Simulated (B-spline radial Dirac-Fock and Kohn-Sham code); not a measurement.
**Electron momentum distribution of Fr²⁰⁺: Compton profiles**

System: the Fr²⁰⁺ ion, [Kr] 4d10 4f14 5s2 5p5.

Level of theory: the impulse approximation on configuration-average Dirac-Fock orbitals; a B-spline atomic structure program. pz is in atomic units of momentum; subshell profiles are per electron, for a selection of subshells; open shells are spread over both j values by their weights.

| pz | J total | J 3s1/2 | J 4d3/2 | J 4f7/2 | J 5p3/2 |
| --- | --- | --- | --- | --- | --- |
| 1.4 | 3.885 | 0.0609 | 0.0641 | 0.0522 | 0.151 |
| 1.9 | 3.610 | 0.0590 | 0.0640 | 0.0522 | 0.123 |
| 2.6 | 3.210 | 0.0554 | 0.0634 | 0.0521 | 0.0738 |
| 3.6 | 2.768 | 0.0492 | 0.0608 | 0.0514 | 0.0266 |
| 5 | 2.327 | 0.0390 | 0.0515 | 0.0480 | 0.0154 |
| 7 | 1.685 | 0.0250 | 0.0312 | 0.0374 | 0.0104 |
| 9.7 | 1.038 | 0.0119 | 0.0105 | 0.0212 | 0.00226 |
| 13 | 0.6364 | 0.00574 | 0.00299 | 0.00878 | 0.00153 |
| 19 | 0.3093 | 0.00481 | 0.00231 | 0.00157 | 0.000552 |
| 26 | 0.1549 | 0.00306 | 0.00128 | 0.000227 | 0.000114 |
| 36 | 0.06936 | 0.000735 | 0.000336 | 1.94e-05 | 9.53e-05 |
| 50 | 0.02848 | 0.000162 | 5.05e-05 | 1.09e-06 | 4.32e-05 |

Q: What is the peak value J(0), and which subshell contributes most to it?

A: J(0) = 4.249. The 5p3/2 subshell gives the largest part, 13 %.

Mean momentum ⟨p⟩ by subshell (a.u.): 1s1/2 100, 2s1/2 35.7, 2p1/2 46.6, 2p3/2 38.7, 3s1/2 17.9, 3p1/2 21.3, 3p3/2 18.9, 3d3/2 22.7, 3d5/2 22.0, 4s1/2 9.49, 4p1/2 10.7, 4p3/2 9.70, 4d3/2 10.9, 4d5/2 10.6, 4f5/2 11.5, 4f7/2 11.3, 5s1/2 4.99, 5p1/2 5.43, 5p3/2 5.07.

Values without a named source are computed, but for edge energies of neutral atoms, which are taken from tables.
